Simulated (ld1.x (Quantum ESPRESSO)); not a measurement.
**Pseudopotential generation for Hf (Z = 72): PAW, PBE, scalar-relativistic.**

ld1.x (Quantum ESPRESSO) 7.5 was run on this input:

```
&input
   title='Hf', zed=72., rel=1, dft='PBE', iswitch=3,
   config='[Xe] 4f14 5d1 5f-2 6s0 6p0',
   nld=4, rlderiv=2.05, eminld=-9.0, emaxld=5.0, deld=0.04
 /
 &inputp
   pseudotype=3, lpaw=.true., tm=.true., lloc=-1, rcloc=0.85,
   nlcc=.true., new_core_ps=.true., rcore=0.35,
   which_augfun='GAUSS', rmatch_augfun=0.80,
   file_pseudopw='Hf.UPF', file_wfcaegen='ae.wfc', file_wfcncgen='nc.wfc', file_beta='beta', file_chi='chi', file_wfcusgen='us.wfc'
 /
8
5S  1  0   2.00   0.00  1.45  1.75  0.0
6S  2  0   0.00   0.00  1.45  1.75  0.0
5P  2  1   6.00   0.00  1.70  1.90  0.0
6P  3  1   0.00   0.00  1.70  1.90  0.0
5D  3  2   1.00   0.00  0.70  0.70  0.0
5D  3  2   0.00  -1.65  0.70  0.70  0.0
5F  4  3  -2.00   0.30  1.00  1.40  0.0
5F  4  3  -2.00   2.55  1.00  1.40  0.0
 &test
   configts(1)='5s2 5p6 5d1 6s0 6p0'
 /
```

Command:

```bash
ld1.x < Hf.in > Hf.out
```

Output (shortened: banner, matrices, multipoles, cross overlaps and the repeated all-electron block are left out):

```
[... start of the log left out ...]
     s(3D/3D) =  1.000000  <r> =   0.1890  <r2> =    0.0419  r(max) =   0.1550
     s(5S/5S) =  1.000000  <r> =   1.1302  <r2> =    1.4354  r(max) =   1.0109
     s(5P/5P) =  1.000000  <r> =   1.3226  <r2> =    1.9803  r(max) =   1.1599
     s(4D/4D) =  1.000000  <r> =   0.5352  <r2> =    0.3324  r(max) =   0.4716
     s(4F/4F) =  1.000000  <r> =   0.6733  <r2> =    0.5835  r(max) =   0.4542
     s(5D/5D) =  1.000000  <r> =   1.9389  <r2> =    4.3559  r(max) =   1.5657
     s(6S/6S) =  1.000000  <r> =   2.7810  <r2> =    8.6163  r(max) =   2.5493
     s(6P/6P) =  1.000000  <r> =   3.3459  <r2> =   12.4797  r(max) =   3.0751

     ------------------------ End of All-electron run ------------------------

     --------------------- Generating PAW atomic setup --------------------

      Generating local potential from pseudized AE potential:
      Matching radius rcloc =   0.8500

      Local pseudo, rcloc= 0.859 Estimated cut-off energy=    32.92 Ry

      Computing core charge for nlcc:

       r > 0.35 : true rho core
      Core charge pseudized with two Bessel functions
      Integrated core pseudo-charge :  39.46
      Wfc-us  5S rcutus= 1.730  Estimated cut-off energy=    18.23 Ry
      Wfc-us  6S rcutus= 1.730  Estimated cut-off energy=    36.57 Ry
      Wfc-us  5P rcutus= 1.912  Estimated cut-off energy=    23.03 Ry
      Wfc-us  6P rcutus= 1.912  Estimated cut-off energy=    42.00 Ry
      Wfc-us  5F rcutus= 1.417  Estimated cut-off energy=    69.79 Ry
      Wfc-us  5F rcutus= 1.417  Estimated cut-off energy=    72.82 Ry

 %%%%%%%%%%%%%%%%%%%%%%%%%%%%%%%%%%%%%%%%%%%%%%%%%%%%%%%%%%%%%%%%%%%%%%%%%%%%%%
     Error in routine invmat (5):
     error in DGETRF
 %%%%%%%%%%%%%%%%%%%%%%%%%%%%%%%%%%%%%%%%%%%%%%%%%%%%%%%%%%%%%%%%%%%%%%%%%%%%%%

     stopping ...
```

The run stopped because a PAW channel has rcut = rcutus, so it is not pseudised and its block of the matrix B = ⟨φ|χ⟩ is zero.

The run took about 0.17 s on one core of a shared server CPU.
